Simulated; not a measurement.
Relaxation path of trisilane (multiplicity 3). Method: PBE0/def2-TZVP, unrestricted as run.

```xyz
11

Si     1.8746     0.7124    -0.0298
Si     0.1902    -0.8876    -0.0934
Si    -1.9898    -0.0854     0.0999
H      3.1609     0.2224    -0.1699
H      1.6497     1.7035    -1.1286
H      1.7663     1.4506     1.2269
H      0.4523    -1.8812     0.9315
H      0.2735    -1.6986    -1.3604
H     -2.2700     0.8735    -0.9583
H     -2.1074     0.6372     1.4127
H     -3.0003    -1.0468     0.0693
```
Charge 0, spin multiplicity 3.

Energy above the end point at the optimiser's evaluations (trial steps that it rejected included):

(evaluation, kcal/mol): (1, 65.16); (3, 30.95); (4, 18.71); (6, 13.38); (8, 6.20); (9, 3.24); (11, 0.57); (12, 0.14); (14, 0.73); (16, 0.00); (17, 0.00); (19, 0.00)

Distances along the way (Å):

```tsv
evaluation	Si2–H9	Si2–Si3
1	3.15	2.33
4	3.15	2.79
8	3.25	3.07
11	3.57	3.65
15	3.69	3.98
19	3.79	4.07
```

Outcome: it ends as separated H5Si2 + H3Si (closest contact Si2···H9 3.8 Å), SMILES [SiH2][SiH3].[SiH3]; very flat minimum (lowest mode 2i cm⁻¹; its symmetry is not resolved) (Cs). Which piece holds the spin is not read from the run. Distances between the pieces and their soft modes are only loosely converged. At this level the state lies 73.5 kcal/mol above the end found at multiplicity 1. <S²> = 2.01.
